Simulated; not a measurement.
All-electron atom: the radium ion Ra84+ in [He] 2s1 4d1 (not the ground configuration).

Method: Dirac Kohn-Sham, BLYP, spin-unpolarised, spherical densities, finite nucleus; open shells fill j = l - 1/2 first; Fermi nuclear charge, rms radius 5.7211 fm; computed with a radial shooting solver on a logarithmic mesh with Libxc functionals.

Energy parts (eV):
part                      energy
total                 -272427.71
kinetic                353885.27
electron-nucleus      -629706.86
Hartree                  5561.88
exchange-correlation    -2167.99

Orbitals (lengths in bohr, moments of r in powers of bohr; r(90%) holds 90 % of the orbital's charge):
| orbital | occ. | eigenvalue (eV) | <1/r> | r(90%) | <r> | <r^4> |
|---|---|---|---|---|---|---|
| 1s1/2 | 2 | -115954.1 | 113.8 | 0.0267 | 0.01450 | 2.419e-07 |
| 2s1/2 | 1 | -29214.38 | 29.82 | 0.0911 | 0.05801 | 0.00002845 |
| 4d3/2 | 1 | -6316.977 | 5.682 | 0.343 | 0.2361 | 0.005938 |
| 4d5/2 | 0 | -6207.456 | 5.487 | 0.350 | 0.2412 | 0.006413 |

The highest occupied level is 4d3/2 at -6317.0 eV. The electron density at the nucleus is 3.929e+06 e/bohr^3. The density falls to 0.001 e/bohr^3 at r = 0.60 bohr. Summed over all electrons, <r^2> = 0.06872 bohr^2, which gives a Langevin (diamagnetic) susceptibility term of -0.0544 x 10^-6 cm^3/mol.

Run time: the calculation behind this took 0.03 s on one thread (processor not recorded).
